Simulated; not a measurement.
`N[SiH2]B[CH2][AlH2]` + `CCO` → `CC[O][AlH2]` + `CB[SiH2]N`  (ligand exchange at the Al–C bond)

Calculated with an electronic-structure code (gas phase, PBE0-D4/def2-TZVP geometries, no zero-point term in ΔE). CCSD(T)/CBS adds triple-zeta CCSD(T) − MP2 to the extrapolated MP2 energy (def2 sets, frozen cores). DFT in def2-TZVPP. B3LYP here is the variant with VWN-RPA as its local correlation; programs differ in this. One conformer a species, not always the lowest. Close contacts that the SMILES don't draw, and that count in the energies: H···Al 1.86 Å in `N[SiH2]B[CH2][AlH2]`.

`N[SiH2]B[CH2][AlH2]`:

Z-matrix (Å, degrees):
```
Al
C 1 2.099
B 1 2.445 2 37.0
Si 1 2.788 2 70.9 3 -37.4
H 1 1.585 2 110.2 3 -162.8
H 1 1.590 2 122.1 3 42.9
H 1 1.859 2 94.9 3 -61.0
H 2 1.096 1 90.3 3 122.0
H 2 1.089 1 114.7 3 -123.6
H 3 1.197 1 119.1 2 114.1
N 4 1.700 1 120.1 2 139.6
H 4 1.485 1 122.2 2 -76.5
H 11 1.007 4 120.2 1 -41.5
H 11 1.006 4 122.7 1 111.7
```

`CCO`:

Z-matrix (Å, degrees):
```
C
C 1 1.513
H 1 1.092 2 110.6
H 1 1.093 2 110.8 3 120.4
H 1 1.095 2 111.1 3 -120.1
O 2 1.413 1 112.9 3 56.8
H 2 1.099 1 110.2 3 -178.8
H 2 1.093 1 110.3 3 -60.9
H 6 0.961 2 108.2 1 58.8
```

`CC[O][AlH2]`:

```xyz
11

C    -0.030    1.061   -1.241
C    -0.469   -0.237   -0.602
O     0.517   -0.726    0.267
Al    0.578   -0.987    1.933
H     0.914    0.924   -1.771
H    -0.781    1.411   -1.954
H     0.112    1.838   -0.486
H    -0.649   -0.989   -1.380
H    -1.422   -0.088   -0.074
H    -0.703   -0.652    2.804
H     1.934   -1.556    2.503
```

`CB[SiH2]N`:

Cartesian coordinates in Å:
```
C 0.379 -1.546 1.408
B 0.619 -0.626 0.178
Si -0.664 0.829 -0.359
N -0.267 1.479 -1.908
H -0.609 -1.500 1.867
H 1.116 -1.238 2.167
H 0.633 -2.590 1.191
H 1.654 -0.764 -0.421
H -0.667 1.828 0.767
H -2.069 0.326 -0.420
H -0.828 2.206 -2.321
H 0.703 1.595 -2.150
```

```tsv
level	ΔE (eV)
PBE-D4	-0.45
B3LYP-D4	-0.83
r2SCAN	-0.60
PBE0	-0.57
B3LYP	-0.92
SCS-MP2/def2-TZVPP	-0.84
HF/def2-QZVPP	-1.35
MP2/CBS(def2)	-0.70
```

Problem. What does CCSD(T)/CBS give? (An estimate is asked.)

Solution. The calculation gave: -0.70 eV. The listed levels differ from it by 0.25, -0.13, 0.10, 0.13, -0.22, -0.14, -0.65, 0.00 eV.

Largest T1 diagnostic among the species: 0.013.

The D4 term adds +0.09 eV with B3LYP and +0.05 eV with PBE0; it sums over pairs of atoms, weighted by their polarisabilities, and B3LYP, whose exchange is more repulsive, gets the larger term. In def2-TZVPP, CCSD(T) changes the Hartree–Fock value by +0.63 eV (the triples alone add +0.11 eV) and MP2 changes it by +0.63 eV.

CCSD(T)/CBS has its own doubt, a few kJ/mol and more with outer-core shells, so smaller differences from it don't rank the levels.

Wall-clock times of runs on species here (9 to 14 atoms): PBE-D4/def2-TZVPP single point (4 runs), 2.1 to 3.8 s each on 2 to 4 threads; PBE0-D4/def2-TZVPP single point (4 runs), 2.2 to 4.6 s each on 2 to 4 threads; B3LYP-D4/def2-TZVPP single point (4 runs), 2.5 to 8 s each on 2 to 4 threads; PBE0-D4/def2-TZVP relaxation (4 runs), 14 s to 2.5 min each on 2 to 4 threads; PBE0-D4/def2-TZVP vibrational analysis (3 runs), 63 s to 3.3 min each on 2 threads; CCSD(T)/def2-TZVPP single point (4 runs), 30 s to 14 min each on 2 to 4 threads. They ran on Arm Neoverse V1 or Arm Neoverse V2 (where recorded). Some hosts were shared, so the times are rough. The program was a development build.
